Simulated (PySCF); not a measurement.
The aim was a calculation of H8N4Si, singlet, geometry from GFN2-xTB with CAMB3LYP/6-31G (PySCF).

PySCF was given this input:
```python
from pyscf import gto, scf, dft

mol = gto.Mole()
mol.atom = '''
    N    -0.152539   -1.709216    0.257088
    Si    0.000000   -0.000000   -0.000000
    N     1.595193    0.470387   -0.494851
    N    -0.453001    0.659173    1.539826
    N    -0.989653    0.579657   -1.302063
    H    -0.013352   -2.297355   -0.548628
    H    -0.975148   -2.017412    0.749269
    H     2.355223    0.156288    0.086660
    H     1.832161    0.307256   -1.459811
    H    -0.356447    1.656100    1.645992
    H    -0.070197    0.204719    2.352750
    H    -0.786816    1.505437   -1.642208
    H    -1.985424    0.484966   -1.184024
'''
mol.basis = '6-31g'
mol.charge = 0
mol.spin = 0
mol.verbose = 4
mol.build()

mf = dft.RKS(mol)
mf.xc = 'camb3lyp'
mf.omega = 0
mf.kernel()
```

Output, abridged:

```
PySCF version 2.14.0

[INPUT] verbose = 4
[INPUT] num. atoms = 13
[INPUT] num. electrons = 50
[INPUT] charge = 0
[INPUT] spin (= nelec alpha-beta = 2S) = 0
[INPUT] symmetry False subgroup None
[INPUT] Mole.unit = angstrom
[INPUT] Symbol           X                Y                Z      unit          X                Y                Z       unit  Magmom
[INPUT]  1 N     -0.152539000000  -1.709216000000   0.257088000000 AA   -0.288256933315  -3.229950127725   0.485825909912 Bohr   0.0
[INPUT]  2 Si     0.000000000000   0.000000000000   0.000000000000 AA    0.000000000000   0.000000000000   0.000000000000 Bohr   0.0
[INPUT]  3 N      1.595193000000   0.470387000000  -0.494851000000 AA    3.014477885823   0.888902602556  -0.935132862467 Bohr   0.0
[INPUT]  4 N     -0.453001000000   0.659173000000   1.539826000000 AA   -0.856047824154   1.245656438708   2.909849419485 Bohr   0.0
[INPUT]  5 N     -0.989653000000   0.579657000000  -1.302063000000 AA   -1.870173128354   1.095392976187  -2.460542466930 Bohr   0.0
[INPUT]  6 H     -0.013352000000  -2.297355000000  -0.548628000000 AA   -0.025231623215  -4.341371760900  -1.036756664268 Bohr   0.0
[INPUT]  7 H     -0.975148000000  -2.017412000000   0.749269000000 AA   -1.842762650917  -3.812356160411   1.415913203627 Bohr   0.0
[INPUT]  8 H      2.355223000000   0.156288000000   0.086660000000 AA    4.450726432276   0.295341516556   0.163763665955 Bohr   0.0
[INPUT]  9 H      1.832161000000   0.307256000000  -1.459811000000 AA    3.462282506109   0.580629690129  -2.758642983627 Bohr   0.0
[INPUT] 10 H     -0.356447000000   1.656100000000   1.645992000000 AA   -0.673587207923   3.129575434892   3.110474083225 Bohr   0.0
[INPUT] 11 H     -0.070197000000   0.204719000000   2.352750000000 AA   -0.132653104766   0.386862842495   4.446053139570 Bohr   0.0
[INPUT] 12 H     -0.786816000000   1.505437000000  -1.642208000000 AA   -1.486866750426   2.844863627787  -3.103323359570 Bohr   0.0
[INPUT] 13 H     -1.985424000000   0.484966000000  -1.184024000000 AA   -3.751907601138   0.916452919726  -2.237481084912 Bohr   0.0

nuclear repulsion = 260.794111138755
number of shells = 43
number of NR pGTOs = 166
number of NR cGTOs = 65
basis = 6-31g
ecp = {}

******** <class 'pyscf.dft.rks.RKS'> ********
method = RKS
initial guess = minao
damping factor = 0
level_shift factor = 0
DIIS = <class 'pyscf.scf.diis.CDIIS'>
diis_start_cycle = 1
diis_space = 8
diis_damp = 0
SCF conv_tol = 1e-09
SCF conv_tol_grad = None
SCF max_cycles = 50
direct_scf = True
direct_scf_tol = 1e-13
XC library pyscf.dft.libxc version 7.1.2
    S. Lehtola, C. Steigemann, M. J. T. Oliveira, and M. A. L. Marques,  SoftwareX 7, 1–5 (2018)
XC functionals = camb3lyp
    T. Yanai, D. P. Tew, and N. C. Handy,  Chem. Phys. Lett. 393, 51 (2004)
radial grids:
    Treutler-Ahlrichs [JCP 102, 346 (1995); DOI:10.1063/1.469408] (M4) radial grids

becke partition: Becke, JCP 88, 2547 (1988); DOI:10.1063/1.454033
pruning grids: <function nwchem_prune>
grids dens level: 3
symmetrized grids: False
atomic radii adjust function: <function treutler_atomic_radii_adjust>
small_rho_cutoff = 0
Set gradient conv threshold to 3.16228e-05
Initial guess from minao.
tot grids = 153256
init E= -532.607919289043
  HOMO = -0.515889103297489  LUMO = -0.0853421234113492  gap/eV = 11.71578
cycle= 1 E= -532.08124942651  delta_E= 0.527  |g|= 1.06  |ddm|= 3.29
  HOMO = -0.301757464818788  LUMO = 0.115360705086807  gap/eV = 11.35036
cycle= 2 E= -532.223612480401  delta_E= -0.142  |g|= 0.707  |ddm|= 1.34
  HOMO = -0.433876311527718  LUMO = 0.0716993114559026  gap/eV = 13.75741
cycle= 3 E= -532.335639660167  delta_E= -0.112  |g|= 0.026  |ddm|= 0.554
  HOMO = -0.432452424211945  LUMO = 0.0746896606820666  gap/eV = 13.80004
cycle= 4 E= -532.335927052851  delta_E= -0.000287  |g|= 0.00286  |ddm|= 0.0497
  HOMO = -0.43245153794503  LUMO = 0.0748675812906923  gap/eV = 13.80486
cycle= 5 E= -532.335933470287  delta_E= -6.42e-06  |g|= 0.000791  |ddm|= 0.00804
  HOMO = -0.432677637327818  LUMO = 0.0747578251914078  gap/eV = 13.80802
cycle= 6 E= -532.335933992921  delta_E= -5.23e-07  |g|= 0.000161  |ddm|= 0.00239
  HOMO = -0.432678304027519  LUMO = 0.0747755624983828  gap/eV = 13.80852
cycle= 7 E= -532.335934013925  delta_E= -2.1e-08  |g|= 1.77e-05  |ddm|= 0.000536
  HOMO = -0.432676792528746  LUMO = 0.0747758199662294  gap/eV = 13.80849
cycle= 8 E= -532.335934014107  delta_E= -1.82e-10  |g|= 2.03e-06  |ddm|= 5.32e-05
  HOMO = -0.432676351023869  LUMO = 0.0747760832335673  gap/eV = 13.80848
Extra cycle  E= -532.33593401411  delta_E= -3.52e-12  |g|= 8.31e-07  |ddm|= 4.96e-06
converged SCF energy = -532.33593401411
```

Q: What went wrong, and how is it mended?

A: mf.omega = 0 was set on a range-separated functional. The run ends without an error, but with the wrong result: -532.33593 Eh against -513.18846 Eh for the correct input (-19.15 Eh). Mend: drop the line.
```diff
 mf.xc = 'camb3lyp'
-mf.omega = 0
 mf.kernel()
```
